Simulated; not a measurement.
Results of a calculation; reference values are marked as such.
Neutral moscovium, 115 electrons, occupied as [Rn] 5f14 6d10 7s2 7p(up 1.875, down 1.125) (fractional occupations, a model configuration).

Code: a radial shooting solver on a logarithmic mesh with Libxc functionals. Model: scalar-relativistic Kohn-Sham, r2SCAN, spin-polarised, spherical densities, finite nucleus; meta-GGA in the generalised Kohn-Sham scheme; Fermi nuclear charge, rms radius 6.1 fm (estimated from 0.836 A^(1/3) + 0.57 fm).

Energy parts (hartree):
part                        energy
total                  -50433.2002
kinetic                 68448.8802
electron-nucleus      -135918.4230
Hartree                 17753.9241
exchange-correlation     -717.5815

Orbitals (lengths in bohr, moments of r in powers of bohr; r(max) is where P^2 peaks):
| orbital | occ. | eigenvalue (hartree) | r(max) | <r^2> | <r^4> |
|---|---|---|---|---|---|
| 1s up | 1 | -7609.188 | 0.004875 | 0.0001275 | 5.219e-08 |
| 1s down | 1 | -7609.187 | 0.004875 | 0.0001275 | 5.219e-08 |
| 2s up | 1 | -1572.326 | 0.03245 | 0.001846 | 6.219e-06 |
| 2s down | 1 | -1572.326 | 0.03245 | 0.001846 | 6.219e-06 |
| 2p up | 3 | -1156.875 | 0.03069 | 0.001989 | 8.056e-06 |
| 2p down | 3 | -1156.875 | 0.03069 | 0.001989 | 8.056e-06 |
| 3s up | 1 | -425.1897 | 0.09454 | 0.01209 | 0.0002231 |
| 3s down | 1 | -425.1896 | 0.09454 | 0.01209 | 0.0002231 |
| 3p up | 3 | -314.5973 | 0.1041 | 0.01490 | 0.0003486 |
| 3p down | 3 | -314.5972 | 0.1041 | 0.01490 | 0.0003486 |
| 3d up | 5 | -251.1196 | 0.08667 | 0.01283 | 0.0002852 |
| 3d down | 5 | -251.1195 | 0.08667 | 0.01283 | 0.0002852 |
| 4s up | 1 | -123.6823 | 0.2100 | 0.05394 | 0.004143 |
| 4s down | 1 | -123.6821 | 0.2100 | 0.05394 | 0.004143 |
| 4p up | 3 | -87.89879 | 0.2374 | 0.06960 | 0.006991 |
| 4p down | 3 | -87.89862 | 0.2374 | 0.06960 | 0.006991 |
| 4d up | 5 | -63.68302 | 0.2405 | 0.07531 | 0.008557 |
| 4d down | 5 | -63.68283 | 0.2405 | 0.07531 | 0.008557 |
| 4f up | 7 | -41.75056 | 0.2025 | 0.06768 | 0.007661 |
| 4f down | 7 | -41.75038 | 0.2025 | 0.06768 | 0.007660 |
| 5s up | 1 | -33.15443 | 0.4181 | 0.2073 | 0.05938 |
| 5s down | 1 | -33.15388 | 0.4181 | 0.2073 | 0.05938 |
| 5p up | 3 | -21.25217 | 0.4821 | 0.2813 | 0.1108 |
| 5p down | 3 | -21.25177 | 0.4821 | 0.2813 | 0.1108 |
| 5d up | 5 | -12.31767 | 0.5288 | 0.3577 | 0.1860 |
| 5d down | 5 | -12.31721 | 0.5288 | 0.3577 | 0.1860 |
| 6s up | 1 | -6.57076 | 0.8191 | 0.8327 | 0.9666 |
| 6s down | 1 | -6.56942 | 0.8191 | 0.8329 | 0.9672 |
| 5f up | 7 | -4.17761 | 0.5761 | 0.4974 | 0.4027 |
| 5f down | 7 | -4.17695 | 0.5761 | 0.4974 | 0.4027 |
| 6p up | 3 | -3.22806 | 0.9952 | 1.304 | 2.441 |
| 6p down | 3 | -3.22775 | 0.9953 | 1.304 | 2.439 |
| 6d up | 5 | -0.82568 | 1.251 | 2.482 | 10.10 |
| 6d down | 5 | -0.82322 | 1.251 | 2.456 | 9.780 |
| 7s up | 1 | -0.70806 | 1.815 | 4.847 | 35.77 |
| 7s down | 1 | -0.69300 | 1.805 | 4.732 | 33.87 |
| 7p up | 1.875 | -0.16964 | 2.645 | 12.02 | 240.4 |
| 7p down | 1.125 | -0.14459 | 2.643 | 12.57 | 271.8 |

The highest occupied level is 7p down at -3.934 eV. Summed over all electrons, <r^2> = 95.56 bohr^2, which gives a Langevin (diamagnetic) susceptibility term of -75.7 x 10^-6 cm^3/mol. The spin density at the nucleus is -100.1 e/bohr^3 (1s -2.0, 2s 1.2, 3s 0.9, 4s 0.4, 5s 0.8, 6s 2.3, 7s -103.7). The density falls to 0.001 e/bohr^3 at r = 4.92 bohr. Spin moment in Bohr magnetons: 0.75. The electron density at the nucleus is 5.382e+07 e/bohr^3 (large components only).

The run behind this took 0.37 s of wall time on one thread (processor not recorded).
